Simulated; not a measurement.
Species: Si4Ge10H20 nanodot, form with Ge on one chosen set of sites (charge 0, multiplicity 1).

All values below come from an electronic-structure code with PBE-D3(BJ)/def2-SVP. No frequencies were computed at this level.

Input:
```yaml
crystal:
  periodic: [false, false, false]
  atoms:
    - { symbol: Ge, position_ang: [-2.024268, 0.549162, 0.66594] }
    - { symbol: Si, position_ang: [-0.684292, -0.751435, 2.169304] }
    - { symbol: Ge, position_ang: [-0.548872, 2.02437, -0.666221] }
    - { symbol: Ge, position_ang: [0.649909, -2.081084, 0.695731] }
    - { symbol: Si, position_ang: [0.751351, 0.684162, -2.169296] }
    - { symbol: Ge, position_ang: [2.081101, -0.649576, -0.696004] }
    - { symbol: Si, position_ang: [-3.561786, -0.670327, -0.676979] }
    - { symbol: Ge, position_ang: [-2.201421, -2.026527, -2.062263] }
    - { symbol: Ge, position_ang: [-0.761279, -3.434125, -0.729321] }
    - { symbol: Ge, position_ang: [-0.683381, -0.715994, -3.423359] }
    - { symbol: Ge, position_ang: [0.716345, 0.683577, 3.423302] }
    - { symbol: Si, position_ang: [0.670197, 3.561838, 0.677046] }
    - { symbol: Ge, position_ang: [2.026624, 2.201657, 2.06189] }
    - { symbol: Ge, position_ang: [3.434188, 0.760983, 0.729356] }
    - { symbol: H, position_ang: [-2.840329, 1.517845, 1.536866] }
    - { symbol: H, position_ang: [-1.533413, -1.608971, 3.009483] }
    - { symbol: H, position_ang: [-1.518053, 2.840365, -1.536724] }
    - { symbol: H, position_ang: [1.560208, -3.025388, 1.488955] }
    - { symbol: H, position_ang: [1.608928, 1.53337, -3.009354] }
    - { symbol: H, position_ang: [3.025359, -1.560426, -1.488736] }
    - { symbol: H, position_ang: [-4.42444, 0.20483, -1.477144] }
    - { symbol: H, position_ang: [-4.420602, -1.51135, 0.166197] }
    - { symbol: H, position_ang: [-3.023201, -2.921709, -2.994509] }
    - { symbol: H, position_ang: [0.037387, -4.412537, -1.571798] }
    - { symbol: H, position_ang: [-1.58386, -4.390651, 0.12238] }
    - { symbol: H, position_ang: [0.13017, -1.625646, -4.32865] }
    - { symbol: H, position_ang: [-1.446306, 0.093303, -4.45873] }
    - { symbol: H, position_ang: [-0.093373, 1.446144, 4.458614] }
    - { symbol: H, position_ang: [1.625547, -0.130386, 4.328621] }
    - { symbol: H, position_ang: [-0.204796, 4.424632, 1.477228] }
    - { symbol: H, position_ang: [1.511373, 4.42047, -0.166161] }
    - { symbol: H, position_ang: [2.921691, 3.023032, 2.994665] }
    - { symbol: H, position_ang: [4.41276, -0.037421, 1.57194] }
    - { symbol: H, position_ang: [4.390534, 1.583813, -0.122268] }
basis:
  gaussian: { orbitals: def2-svp }
hamiltonian:
  xc: pbe
  dispersion: d3bj
relax:
  max_steps: 150
  f_tol: 0.02
scf:
  lower_state_search: "off"
```

Output:

```
Functional definition: PBE
these checks for a lower state are left out or cut short: stability, starts, cluster_reference, orbital_swaps, neighbouring_geometries, increment
5454 factors; their error is unknown
mean field evaluation 1: about -596836.3378 eV, gradient 6.3e1 eV
mean field evaluation 2: about -596835.5313 eV, gradient 7.3e1 eV
mean field evaluation 4: about -596841.8433 eV, gradient 6.0e0 eV
mean field evaluation 8: about -596841.9297 eV, gradient 3.6e-1 eV
mean field evaluation 16: about -596841.4984 eV, gradient 2.0e-4 eV
mean field -596841.49838057 eV, -21933.5205117883 hartree, gradient 6.9e-6 eV, S^2 0.000000; 0 other end points of the search recorded, 0 dependent functions left out
reference -596841.49845818 eV, -21933.5205146403 hartree; 198, 198 occupied and 294, 294 virtual orbitals, 5454 factors
relax step   1: F+E_penalty+E_count = -596843.47018447 eV  Δ(F+E_penalty+E_count) = +0.000e0 eV  max|allowed force component| = 8.347e-1 eV/Å  Δτ_max = 0.0000 Å  (19 SCF iters, accepted)
these checks for a lower state are left out or cut short: stability, starts, cluster_reference, orbital_swaps, neighbouring_geometries, increment
5454 factors; their error is unknown
mean field -596841.89853423 eV, -21933.5352171642 hartree, gradient 8.8e-7 eV, S^2 0.000000; 0 other end points of the search recorded, 0 dependent functions left out
reference -596841.89861091 eV, -21933.5352199818 hartree; 198, 198 occupied and 294, 294 virtual orbitals, 5454 factors
relax step   2: F+E_penalty+E_count = -596843.84899221 eV  Δ(F+E_penalty+E_count) = -3.788e-1 eV  max|allowed force component| = 3.468e-1 eV/Å  Δτ_max = 0.1937 Å  (26 SCF iters, accepted)
these checks for a lower state are left out or cut short: stability, starts, cluster_reference, orbital_swaps, neighbouring_geometries, increment
5454 factors; their error is unknown
mean field evaluation 32: about -596842.4092 eV, gradient 1.2e-1 eV
mean field -596841.94538218 eV, -21933.5369387943 hartree, gradient 2.6e-6 eV, S^2 0.000000; 0 other end points of the search recorded, 0 dependent functions left out
reference -596841.94545961 eV, -21933.5369416400 hartree; 198, 198 occupied and 294, 294 virtual orbitals, 5454 factors
relax step   3: F+E_penalty+E_count = -596843.89129137 eV  Δ(F+E_penalty+E_count) = -4.230e-2 eV  max|allowed force component| = 8.230e-1 eV/Å  Δτ_max = 0.1492 Å  (18 SCF iters, accepted)
these checks for a lower state are left out or cut short: stability, starts, cluster_reference, orbital_swaps, neighbouring_geometries, increment
5454 factors; their error is unknown
mean field -596842.02382481 eV, -21933.5398215080 hartree, gradient 1.0e-6 eV, S^2 0.000000; 0 other end points of the search recorded, 0 dependent functions left out
reference -596842.02390211 eV, -21933.5398243485 hartree; 198, 198 occupied and 294, 294 virtual orbitals, 5454 factors
relax step   4: F+E_penalty+E_count = -596843.97267005 eV  Δ(F+E_penalty+E_count) = -8.138e-2 eV  max|allowed force component| = 5.453e-2 eV/Å  Δτ_max = 0.0951 Å  (19 SCF iters, accepted)
these checks for a lower state are left out or cut short: stability, starts, cluster_reference, orbital_swaps, neighbouring_geometries, increment
5454 factors; their error is unknown
mean field -596842.02794722 eV, -21933.5399730038 hartree, gradient 9.0e-7 eV, S^2 0.000000; 0 other end points of the search recorded, 0 dependent functions left out
reference -596842.02802458 eV, -21933.5399758465 hartree; 198, 198 occupied and 294, 294 virtual orbitals, 5454 factors
relax step   5: F+E_penalty+E_count = -596843.97654013 eV  Δ(F+E_penalty+E_count) = -3.870e-3 eV  max|allowed force component| = 2.198e-2 eV/Å  Δτ_max = 0.0343 Å  (21 SCF iters, accepted)
these checks for a lower state are left out or cut short: stability, starts, cluster_reference, orbital_swaps, neighbouring_geometries, increment
5454 factors; their error is unknown
mean field -596842.02870965 eV, -21933.5400010226 hartree, gradient 9.1e-7 eV, S^2 0.000000; 0 other end points of the search recorded, 0 dependent functions left out
reference -596842.02878705 eV, -21933.5400038667 hartree; 198, 198 occupied and 294, 294 virtual orbitals, 5454 factors
relax step   6: F+E_penalty+E_count = -596843.97757300 eV  Δ(F+E_penalty+E_count) = -1.033e-3 eV  max|allowed force component| = 5.209e-3 eV/Å  Δτ_max = 0.0208 Å  (21 SCF iters, accepted)
Total energy: -596843.97765039 eV, -21933.6116232735 hartree
Atom 0 at    -2.076957     0.661952     0.709919 Å, force    -0.002016     0.001580     0.001691 eV/Å
Atom 1 at    -0.682209    -0.711033     2.101550 Å, force     0.000361     0.005209     0.000521 eV/Å
Atom 2 at    -0.661954     2.076955    -0.709885 Å, force    -0.001571     0.002016    -0.001695 eV/Å
Atom 3 at     0.691751    -2.104602     0.711039 Å, force     0.000969    -0.000767     0.000351 eV/Å
Atom 4 at     0.711015     0.682209    -2.101537 Å, force    -0.005207    -0.000350    -0.000517 eV/Å
Atom 5 at     2.104587    -0.691764    -0.711042 Å, force     0.000767    -0.000969    -0.000350 eV/Å
Atom 6 at    -3.496618    -0.685422    -0.678912 Å, force     0.001071    -0.004186     0.002988 eV/Å
Atom 7 at    -2.138313    -2.075545    -2.085594 Å, force     0.001893    -0.001002    -0.001442 eV/Å
Atom 8 at    -0.735890    -3.518317    -0.690305 Å, force     0.000670    -0.001132    -0.000452 eV/Å
Atom 9 at    -0.686768    -0.688702    -3.490396 Å, force     0.002638     0.002229    -0.000866 eV/Å
Atom 10 at     0.688713     0.686747     3.490403 Å, force    -0.002231    -0.002639     0.000865 eV/Å
Atom 11 at     0.685476     3.496606     0.678902 Å, force     0.004194    -0.001070    -0.003008 eV/Å
Atom 12 at     2.075564     2.138288     2.085604 Å, force     0.000999    -0.001895     0.001444 eV/Å
Atom 13 at     3.518320     0.735863     0.690300 Å, force     0.001136    -0.000673     0.000455 eV/Å
Atom 14 at    -2.939748     1.592009     1.619092 Å, force    -0.000900    -0.001777    -0.000208 eV/Å
Atom 15 at    -1.559122    -1.590089     2.963804 Å, force    -0.002353    -0.001658    -0.001131 eV/Å
Atom 16 at    -1.592014     2.939755    -1.619048 Å, force     0.001775     0.000900     0.000206 eV/Å
Atom 17 at     1.611126    -2.987982     1.611386 Å, force    -0.000687     0.000686     0.000770 eV/Å
Atom 18 at     1.590070     1.559132    -2.963782 Å, force     0.001658     0.002347     0.001127 eV/Å
Atom 19 at     2.987957    -1.611139    -1.611398 Å, force    -0.000685     0.000686    -0.000771 eV/Å
Atom 20 at    -4.366379     0.209540    -1.526421 Å, force    -0.000560     0.000904    -0.002075 eV/Å
Atom 21 at    -4.395298    -1.544533     0.175649 Å, force     0.000036    -0.001834     0.001684 eV/Å
Atom 22 at    -3.048563    -2.955036    -2.998010 Å, force     0.000086    -0.000565     0.000626 eV/Å
Atom 23 at     0.143589    -4.432937    -1.592591 Å, force    -0.000456    -0.000403     0.001913 eV/Å
Atom 24 at    -1.624986    -4.432450     0.203391 Å, force     0.001169     0.000823    -0.000305 eV/Å
Atom 25 at     0.188740    -1.611883    -4.388240 Å, force    -0.001033     0.002213    -0.000665 eV/Å
Atom 26 at    -1.556235     0.203406    -4.424633 Å, force    -0.000996    -0.000426     0.002189 eV/Å
Atom 27 at    -0.203389     1.556215     4.424644 Å, force     0.000426     0.000996    -0.002189 eV/Å
Atom 28 at     1.611894    -0.188765     4.388244 Å, force    -0.002214     0.001034     0.000664 eV/Å
Atom 29 at    -0.209439     4.366444     1.526380 Å, force    -0.000910     0.000558     0.002087 eV/Å
Atom 30 at     1.544625     4.395210    -0.175704 Å, force     0.001823    -0.000036    -0.001671 eV/Å
Atom 31 at     2.955064     3.048526     2.998022 Å, force     0.000568    -0.000085    -0.000626 eV/Å
Atom 32 at     4.432948    -0.143623     1.592570 Å, force     0.000401     0.000456    -0.001915 eV/Å
Atom 33 at     4.432444     1.624964    -0.203401 Å, force    -0.000821    -0.001171     0.000305 eV/Å
Dipole moment:     0.006907    -0.006914     0.000005 e Å
Checks for a lower state left out: stability, starts, cluster_reference, orbital_swaps, neighbouring_geometries, increment
```

Cost: around 5 core-minutes (rough).
